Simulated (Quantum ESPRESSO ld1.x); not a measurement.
Results of a calculation; reference values are marked as such.
Task: Species: Po74+. Configuration: [Ne]. Level of theory: Dirac Kohn-Sham, BLYP, spin-unpolarised, spherical densities, point nucleus (ld1.x of Quantum ESPRESSO 7.5). Some entries of the table are withheld. Estimate them.

orbital,occ.,eigenvalue (Ry),<r^2> (bohr^2)
1s1/2,2,(1),0.0003344
2s1/2,2,(2),(3)
2p1/2,2,(4),0.003388
2p3/2,4,(5),0.004485

Result: 
(1) 1s1/2 eigenvalue (Ry): -7378.28
(2) 2s1/2 eigenvalue (Ry): -1735.07
(3) 2s1/2 <r^2> (bohr^2): 0.004854
(4) 2p1/2 eigenvalue (Ry): -1695.35
(5) 2p3/2 eigenvalue (Ry): -1508.27

Timing: the run behind this took 0.91 s of wall time on one thread (processor not recorded).
